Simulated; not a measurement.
A set of 12 reactions (ligand exchange), with CCSD(T)/CBS values in kJ/mol:

| reaction | ΔE |
| --- | --- |
| `N#[C][Sn]([F])([F])[F]` + H–F → `[F][Sn]([F])([F])[F]` + `C#N` | -34.3 |
| `[SiH3]C(Cl)I` + `OBF` → `FBO[SiH3]` + `ClCI` | -85.4 |
| `N[SiH2]P` + CH₃OH → `CO[SiH2]N` + PH₃ | -93.7 |
| `[SiH3]O[SiH2][SiH3]` + `O=CO` → `O=CO[SiH2][SiH3]` + `O[SiH3]` | 20.1 |
| `CC(C)(C)N[Si](F)(F)F` + CH₃NH₂ → `CN[Si](F)(F)F` + `CC(C)(C)N` | 0.6 |
| `[OH][AlH2]` + `C[NH][AlH2]` → `C[N]([AlH2])[AlH2]` + H₂O | 53.3 |
| `F[CH]([SiH3])[AlH][SiH3]` + `OCO` → `OCO[SiH3]` + `F[CH]([AlH2])[SiH3]` | -65.1 |
| `F[SiH2][SiH](Cl)Cl` + `S[SiH2]Cl` → `Cl[SiH2]S[SiH](Cl)Cl` + `F[SiH3]` | -77.2 |
| `[CH3][GeH2][GeH3]` + HBr → `[GeH3][Br]` + `[CH3][GeH3]` | -45.8 |
| `N[SiH2][SiH2]F` + `N[SiH](O)F` → `N[SiH2]O[SiH](N)F` + `F[SiH3]` | -142.9 |
| `[SiH3]O[SiH2][SiH3]` + CH₃SH → `CS[SiH2][SiH3]` + `O[SiH3]` | 39.7 |
| `N[SiH2][S][GeH3]` + `NCN` → `NCN[SiH2]N` + `[SH][GeH3]` | 11.7 |

Computed with an electronic-structure code on PBE0-D4/def2-TZVP structures; ΔE is electronic, products minus reactants. CBS: MP2 limit from def2 TZ/QZ plus the TZ coupled-cluster correction, frozen cores. This one scheme is used for every species. DFT in def2-TZVPP. Elements past krypton have def2 core potentials. For Br, Ge, I, Sn outer-core shells are correlated without core-valence functions, which leaves a few kJ/mol of doubt a bond. Scalar relativity is left out up to krypton. Each species was taken in one conformer, which may not be the lowest.

(1) Give the mean, mean absolute and largest difference (level minus CCSD(T)/CBS, kJ/mol) for: PBE-D4, r2SCAN-D4, PBE0-D4, ωB97X-V, ωB97M-V, B2PLYP, r2SCAN, PBE0, HF/def2-TZVPP, SCS-MP2/def2-TZVPP, HF/def2-QZVPP, SCS-MP2/def2-QZVPP, MP2/CBS(def2), CCSD/CBS(def2). (Best estimate.)

The largest T1 diagnostic in the set is 0.016, for `O=CO` (customary mark 0.02).

CCSD(T)/CBS is a level of theory with its own doubt, and the functionals carry their triple-zeta basis error, so these figures describe this set and don't rank the functionals.

## Answers

(1) The program gave:
```
             level  mean  mean absolute  largest
            PBE-D4   7.1           10.3     27.7
         r2SCAN-D4   0.8            4.0    -11.6
           PBE0-D4   5.1            6.7     18.2
           ωB97X-V  -0.2            3.7     -8.6
           ωB97M-V  -1.6            2.8     -5.5
            B2PLYP  -1.8            5.5     10.0
            r2SCAN   0.8            4.6    -12.4
              PBE0   4.9            7.8     21.4
     HF/def2-TZVPP  -7.6           17.4    -32.4
SCS-MP2/def2-TZVPP  -3.5            5.8    -13.5
     HF/def2-QZVPP  -8.5           18.8    -34.3
SCS-MP2/def2-QZVPP  -4.0            5.6    -14.5
     MP2/CBS(def2)  -2.9            4.1    -14.0
    CCSD/CBS(def2)  -0.6            2.6     -5.1
```

Wall times of runs on species here (2 to 19 atoms): PBE-D4/def2-TZVPP single point (45 runs), 0.2 to 13 s each on 2 to 5 threads, plus one NVIDIA H100 GPU for 3 of the runs; r2SCAN-D4/def2-TZVPP single point (45 runs), 0.45 to 14 s each on 2 to 5 threads, plus one NVIDIA H100 GPU for 3 of the runs; wB97X-V/def2-TZVPP single point (45 runs), 0.4 to 20 s each on 2 to 5 threads, plus one NVIDIA H100 GPU for 3 of the runs; CCSD(T)/def2-QZVPP single point (15 runs), 0.75 s to 8 min each on 2 to 4 threads, plus one NVIDIA H100 GPU for 4 of the runs; MP2/def2-QZVPP single point (30 runs), 4.3 to 70 s each on 2 to 5 threads, plus one NVIDIA H100 GPU for 3 of the runs; PBE0-D4/def2-TZVP vibrational analysis (37 runs), 0.8 s to 6.4 min each on 2 to 4 threads. They ran on various AMD EPYC, Arm Neoverse and Intel Xeon processors (where recorded). Some hosts and some GPUs were shared with other jobs. The program was a development build.
